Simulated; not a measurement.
Results of a calculation; reference values are marked as such.
Species: the zinc ion Zn+. Configuration: [Ar] 3d10 4s1. Level of theory: non-relativistic Kohn-Sham, r2SCAN, spin-polarised, spherical densities, point nucleus; open shells are filled with parallel spins first; meta-GGA in the generalised Kohn-Sham scheme (a radial shooting solver on a logarithmic mesh with Libxc functionals).

Unscreened Slater integrals over Kohn-Sham orbitals (hartree). They are taken over the spin-up orbitals. Empty in this configuration: 4p.

| integral | value |
|---|---|
| F0(4s,4s) | 0.37187 |
| F0(4s,3d) | 0.47156 |
| G2(4s,3d) | 0.051935 |
| F0(4s,3p) | 0.48095 |
| G1(4s,3p) | 0.024963 |
| F0(4s,3s) | 0.48218 |
| G0(4s,3s) | 0.018066 |
| F0(4s,4p) | 0.33597 |
| G1(4s,4p) | 0.22265 |
| F0(3d,3d) | 1.0513 |
| F2(3d,3d) | 0.47618 |
| F4(3d,3d) | 0.29442 |
| F0(3d,3p) | 1.1427 |
| F2(3d,3p) | 0.53258 |
| G1(3d,3p) | 0.65706 |
| G3(3d,3p) | 0.39739 |
| F0(3d,3s) | 1.1612 |
| G2(3d,3s) | 0.49501 |
| F0(3d,4p) | 0.39844 |
| F2(3d,4p) | 0.078934 |
| G1(3d,4p) | 0.035336 |
| G3(3d,4p) | 0.028016 |
| F0(3p,3p) | 1.2587 |
| F2(3p,3p) | 0.62847 |
| F0(3p,3s) | 1.2801 |
| G1(3p,3s) | 0.84664 |
| F0(3p,4p) | 0.40418 |
| F2(3p,4p) | 0.061037 |
| G0(3p,4p) | 0.014222 |
| G2(3p,4p) | 0.015944 |
| F0(3s,3s) | 1.3036 |
| F0(3s,4p) | 0.40492 |
| G1(3s,4p) | 0.015801 |
| F0(4p,4p) | 0.31007 |
| F2(4p,4p) | 0.16470 |

Timing: the calculation behind this took 0.17 s of wall time on one thread (processor not recorded).
